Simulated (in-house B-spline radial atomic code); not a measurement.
One electron outside the [Xe] 4f14 5d10 core: Bh²⁸⁺

Computed with a B-spline radial code for spherical atoms, no-pair Dirac-Coulomb Hamiltonian, finite nucleus. Rungs: frozen-core Dirac-Hartree-Fock (DHF); Brueckner orbitals from the second-order correlation potential; the same with the Coulomb interaction screened by the core and the hole-particle interaction summed; Breit and QED terms from differences of relaxed Dirac-Fock atoms, where computed. Partial waves beyond l = 6 are extrapolated. The tables show a selection of states; those near core-excited levels, with erratic corrections or far from their DHF start are never shown.

Command:
```bash
python run_mb.py task.json out
```
Settings (nuclear radius in fm, box in bohr, cutoff in hartree):
```
basis_form          2
Z                   107
core_configuration  [Xe] 4f14 5d10
rms_radius          5.97332
mass_number         270
speed_of_light      137.036
box_radius          10.0
lmax                6
intervals           61
virtual_cutoff      22898.0
```

Run time, properties included: 5.5 min on 1 thread of Arm Neoverse V1 (shared host).

Removal energies (eV):

| state | DHF | second order | screened | Breit + QED | final |
| --- | --- | --- | --- | --- | --- |
| 5f5/2 | 715.794 | 719.34 | 718.908 | - | - |
| 5f7/2 | 709.43 | ? | ? | ? | ? |
| 6s1/2 | 708.073 | ? | ? | ? | ? |
| 6p1/2 | 663.268 | 667.679 | 666.809 | -1.24 | 665.564 |
| 6p3/2 | 599.858 | 603.885 | 603.048 | -0.56 | 602.488 |

(1) What does correlation do to 6s1/2?

(2) What does correlation do to 5f7/2?

Magnetic hyperfine constants per unit nuclear g factor (MHz, nucleus as a uniformly magnetised ball; they apply to isotopes with nuclear spin):

```
state        DHF  + core polarisation  + Brueckner
6s1/2  1.401e+06            1.475e+06    1.484e+06
6p1/2     531700               559300       565100
6p3/2      21800                25710        26270
```

Results:

(1) It adds 4.247 eV to the removal energy in second order and 3.426 eV with screening; Breit and QED add -1.35 eV, for a final 710.15 eV.

(2) It adds 3.373 eV to the removal energy in second order and 2.968 eV with screening, giving 712.398 eV before Breit and QED terms, which weren't computed for this state.
